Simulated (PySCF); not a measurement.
Isomers of C7H15PS, mass 162.063 u with the commonest isotopes. The calculation used PBE0/pcSseg-1 in PySCF (dipole) on a GFN2-xTB geometry, gas phase. One conformer each, none proved a minimum here; rigid rotors.

**Question.** Order these by dipole moment, smallest first.
A. `[CH3:1][CH2:2][C@@H:3]1[C@H:4]([CH:5]([CH3:6])[CH3:7])[P@@H:8]1=[S:9]` with C1–C2–C3–C4 160°, C3–C4–C5–C6 -158°
B. `[CH3:1]/[CH:2]=[CH:3]\[P:4](=[S:5])([CH2:6][CH3:7])[CH2:8][CH3:9]` with C2–C3–P4–S5 51°, C3–P4–C6–C7 -73°, C3–P4–C8–C9 180°
C. `[CH3:1][CH2:2][CH2:3][P:4]1[CH2:5][CH2:6][S:7][CH2:8][CH2:9]1` with C1–C2–C3–P4 -177°, C2–C3–P4–C5 -176°, C3–P4–C5–C6 164°, P4–C5–C6–S7 -72°, C5–C6–S7–C8 62°, C6–S7–C8–C9 -62°
D. `[CH3:1][CH2:2][C@@H:3]1[CH2:4][CH2:5][P@@:6]([CH3:7])(=[S:8])[CH2:9]1` with C1–C2–C3–C4 -177°, C2–C3–C4–C5 -174°, C3–C4–C5–P6 41°, C4–C5–P6–C7 90°, C5–P6–C9–C3 -10°
E. `[CH3:1][P:2]([CH3:3])(=[S:4])[CH:5]1[CH2:6][CH2:7][CH2:8][CH2:9]1` with C1–P2–C5–C6 -64°, P2–C5–C6–C7 -141°, C5–C6–C7–C8 39°, C6–C7–C8–C9 -41°, C7–C8–C9–C5 27°
F. `[CH3:1][CH2:2][P@@:3]1(=[S:4])[CH2:5][C@H:6]([CH3:7])[C@H:8]1[CH3:9]` with C1–C2–P3–S4 -55°, C2–P3–C5–C6 90°, P3–C5–C6–C7 139°, C5–C6–C8–C9 -143°, C2–P3–C8–C6 -89°

**Answer.** C (1.57 D), A (4.06 D), B (4.25 D), E (4.51 D), F (4.83 D), D (5.15 D).

**Question.** Order these by out-of-plane moment Σ m c² = (Ia + Ib − Ic)/2, largest first.
A. `[CH3:1][CH2:2][C@@H:3]1[CH2:4][CH2:5][P@@:6]([CH3:7])(=[S:8])[CH2:9]1` with C1–C2–C3–C4 -177°, C2–C3–C4–C5 -174°, C3–C4–C5–P6 41°, C4–C5–P6–C7 90°, C5–P6–C9–C3 -10°
B. `[CH3:1][P:2]([CH3:3])(=[S:4])[CH:5]1[CH2:6][CH2:7][CH2:8][CH2:9]1` with C1–P2–C5–C6 -64°, P2–C5–C6–C7 -141°, C5–C6–C7–C8 39°, C6–C7–C8–C9 -41°, C7–C8–C9–C5 27°
C. `[CH3:1][CH2:2][P@@:3]([CH3:4])(=[S:5])[CH:6]1[CH2:7][CH2:8][CH2:9]1` with C1–C2–P3–C4 -73°, C2–P3–C6–C7 -75°, P3–C6–C7–C8 -128°, C6–C7–C8–C9 11°, C7–C8–C9–C6 -11°, P3–C6–C9–C8 127°
D. `[CH3:1][P@H:2](=[S:3])[CH:4]1[CH2:5][CH2:6][CH2:7][CH2:8][CH2:9]1` with C1–P2–C4–C5 71°, P2–C4–C5–C6 174°, C4–C5–C6–C7 -57°, C5–C6–C7–C8 58°, C6–C7–C8–C9 -58°
E. `[CH3:1][CH2:2][C@@H:3]1[C@H:4]([CH:5]([CH3:6])[CH3:7])[P@@H:8]1=[S:9]` with C1–C2–C3–C4 160°, C3–C4–C5–C6 -158°
F. `[CH3:1][P:2]1(=[S:3])[CH2:4][CH2:5][CH2:6][CH2:7][CH2:8][CH2:9]1` with C1–P2–C4–C5 176°, P2–C4–C5–C6 -58°, C4–C5–C6–C7 76°, C5–C6–C7–C8 -102°
G. `[CH3:1][CH2:2][CH2:3][P:4]1[CH2:5][CH2:6][S:7][CH2:8][CH2:9]1` with C1–C2–C3–P4 -177°, C2–C3–P4–C5 -176°, C3–P4–C5–C6 164°, P4–C5–C6–S7 -72°, C5–C6–S7–C8 62°, C6–S7–C8–C9 -62°
H. `[CH3:1][CH2:2][P@@:3]1(=[S:4])[CH2:5][C@H:6]([CH3:7])[C@H:8]1[CH3:9]` with C1–C2–P3–S4 -55°, C2–P3–C5–C6 90°, P3–C5–C6–C7 139°, C5–C6–C8–C9 -143°, C2–P3–C8–C6 -89°
I. `[CH3:1]/[CH:2]=[CH:3]\[P:4](=[S:5])([CH2:6][CH3:7])[CH2:8][CH3:9]` with C2–C3–P4–S5 51°, C3–P4–C6–C7 -73°, C3–P4–C8–C9 180°

**Answer.** I (162.10 u·Å²), F (151.01 u·Å²), H (141.30 u·Å²), B (131.19 u·Å²), C (130.80 u·Å²), D (96.14 u·Å²), A (93.97 u·Å²), E (80.07 u·Å²), G (48.31 u·Å²).

**Question.** Order these by rotational constant C, smallest first.
A. `[CH3:1][CH2:2][P@@:3]([CH3:4])(=[S:5])[CH:6]1[CH2:7][CH2:8][CH2:9]1` with C1–C2–P3–C4 -73°, C2–P3–C6–C7 -75°, P3–C6–C7–C8 -128°, C6–C7–C8–C9 11°, C7–C8–C9–C6 -11°, P3–C6–C9–C8 127°
B. `[CH3:1][P:2]1(=[S:3])[CH2:4][CH2:5][CH2:6][CH2:7][CH2:8][CH2:9]1` with C1–P2–C4–C5 176°, P2–C4–C5–C6 -58°, C4–C5–C6–C7 76°, C5–C6–C7–C8 -102°
C. `[CH3:1][CH2:2][C@@H:3]1[CH2:4][CH2:5][P@@:6]([CH3:7])(=[S:8])[CH2:9]1` with C1–C2–C3–C4 -177°, C2–C3–C4–C5 -174°, C3–C4–C5–P6 41°, C4–C5–P6–C7 90°, C5–P6–C9–C3 -10°
D. `[CH3:1][P:2]([CH3:3])(=[S:4])[CH:5]1[CH2:6][CH2:7][CH2:8][CH2:9]1` with C1–P2–C5–C6 -64°, P2–C5–C6–C7 -141°, C5–C6–C7–C8 39°, C6–C7–C8–C9 -41°, C7–C8–C9–C5 27°
E. `[CH3:1][CH2:2][C@@H:3]1[C@H:4]([CH:5]([CH3:6])[CH3:7])[P@@H:8]1=[S:9]` with C1–C2–C3–C4 160°, C3–C4–C5–C6 -158°
F. `[CH3:1][CH2:2][CH2:3][P:4]1[CH2:5][CH2:6][S:7][CH2:8][CH2:9]1` with C1–C2–C3–P4 -177°, C2–C3–P4–C5 -176°, C3–P4–C5–C6 164°, P4–C5–C6–S7 -72°, C5–C6–S7–C8 62°, C6–S7–C8–C9 -62°
G. `[CH3:1][P@H:2](=[S:3])[CH:4]1[CH2:5][CH2:6][CH2:7][CH2:8][CH2:9]1` with C1–P2–C4–C5 71°, P2–C4–C5–C6 174°, C4–C5–C6–C7 -57°, C5–C6–C7–C8 58°, C6–C7–C8–C9 -58°

**Answer.** F (514.1 MHz), C (623.5 MHz), G (648.2 MHz), E (667.1 MHz), A (771.0 MHz), D (797.0 MHz), B (921.3 MHz).

```tsv
SMILES	point group	Ia (u·Å²)	Ib (u·Å²)	Ic (u·Å²)	κ	μa (D)	μb (D)	μc (D)
CC[C@@H]1CC[P@@](C)(=S)C1	C1	257.29	741.26	810.61	-0.91	3.84	3.10	1.46
CP(C)(=S)C1CCCC1	C1	293.33	603.18	634.13	-0.91	0.81	4.26	1.26
CC[C@@H]1[C@H](C(C)C)[P@@H]1=S	C1	392.57	525.16	757.59	-0.05	1.73	2.85	2.30
CCCP1CCSCC1	C1	184.08	895.61	983.07	-0.96	1.55	0.16	0.18
CC[P@@](C)(=S)C1CCC1	C1	292.99	624.12	655.52	-0.92	0.36	4.11	1.69
C/C=C\P(=S)(CC)CC	C1	416.44	531.92	624.15	-0.30	0.61	0.05	4.20
CP1(=S)CCCCCC1	C1	331.54	519.04	548.57	-0.83	1.82	2.05	3.61
CC[P@@]1(=S)C[C@H](C)[C@H]1C	C1	326.66	617.55	661.62	-0.86	3.23	3.57	0.30
C[P@H](=S)C1CCCCC1	C1	252.29	719.66	779.67	-0.92	2.20	3.25	2.17
```

Run times: 9 timed runs behind this (PBE0/pcSseg-1 NMR shielding; inputs of 24 atoms) needed 60 s to 2.6 min of wall time each (median 68 s), on one thread of Arm Neoverse N1 or Arm Neoverse V1 (where recorded). Some hosts were shared with other jobs.
